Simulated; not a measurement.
Species: CH$_{7}$N$_{2}$Si (charge 0, doublet). It need not be the lowest isomer of its formula. SMILES: C[Si](N)N
Geometry from a B3LYP-D3(BJ)/def2-TZVP optimisation:
```xyz
11

C      1.5264    -0.8564     0.2954
Si    -0.0278    -0.0566    -0.4195
N     -1.5089    -0.6880     0.1919
N      0.0189     1.5944     0.1066
H      1.5367    -0.7363     1.3831
H      2.4316    -0.4057    -0.1175
H      1.5477    -1.9228     0.0674
H     -2.0454    -1.3937    -0.2816
H     -2.0058    -0.2606     0.9585
H     -0.7093     2.2329    -0.1760
H      0.9049     2.0719     0.1772
```
Charge 0, spin multiplicity 2.

Computed values are from the program. Cores are frozen in the correlated levels unless marked. Open shells are spin-unrestricted. Spin-orbit coupling is left out. No relativistic terms. Basis-set limits of correlation are two-point, X^-3; Hartree-Fock from the larger set.

Q: What is the total energy at CCSD(T)/CBS(cc-pV(T+d)Z,cc-pV(Q+d)Z)?

A: -440.7603 Eh.

Q: What is the dipole moment at CCSD(T)/aug-cc-pV(D+d)Z?

A: 0.89 D.

Q: What is the T1 diagnostic at CCSD/cc-pV(Q+d)Z?

A: 0.013.

Q: What is the atomisation energy De at CCSD(T)/CBS(cc-pV(T+d)Z,cc-pV(Q+d)Z)?

A: 923.4 kcal/mol.
